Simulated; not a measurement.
Computed with an electronic-structure code on PBE0-D4/def2-TZVP structures; ΔE is electronic, products minus reactants. CCSD(T)/CBS adds triple-zeta CCSD(T) − MP2 to the extrapolated MP2 energy (def2 sets, frozen cores). This one scheme is used for every species. Functionals use def2-TZVPP. One conformer a species, not always the lowest.

Consider the formal exchange of groups at a C–C bond: `BOCC` + SiH₄ → `BOC[SiH3]` + CH₄.

Problem. Is it downhill or uphill in electronic energy at CCSD(T)/CBS, and by how much? (Best estimate.)

Solution. Computed: Downhill: ΔE = -15.1 kJ/mol.

Problem. What do these levels give: LDA (SPW92), r2SCAN-D4, CAM-B3LYP-D4, r2SCAN, CCSD/def2-SVP, HF/CBS(def2)? (An estimate is asked.)

Solution. The calculation gave: LDA (SPW92) -13.0, r2SCAN-D4 -17.5, CAM-B3LYP-D4 -14.7, r2SCAN -17.1, CCSD/def2-SVP -1.7, HF/CBS(def2) -6.2 kJ/mol.

Largest T1 diagnostic among the species: 0.014.

Leaving LDA and LC-ωPBE aside and taking each functional with its dispersion term where it has one, the values, not all of them listed here, spread over 6.5 kJ/mol, from BLYP-D4 to PBE-QIDH. LDA lies +3.9 kJ/mol from PBE without D4. In def2-TZVPP, CCSD(T) changes the Hartree–Fock value by −6.8 kJ/mol (the triples alone add −1.1 kJ/mol) and MP2 changes it by −8.5 kJ/mol. At CCSD(T), def2-SVP lies +13.0 kJ/mol from the extrapolated value and def2-TZVPP +2.3 kJ/mol.

Wall-clock times of runs on species here (5 to 11 atoms): BLYP-D4/def2-TZVPP single point (4 runs), 0.25 to 2.8 s each; PBE0-D4/def2-TZVP vibrational analysis (4 runs), 1.7 s to 2.8 min each. They ran on 2 to 4 threads of Arm Neoverse V1 (where recorded). Some hosts were shared, so the times are rough. The program was a development build.
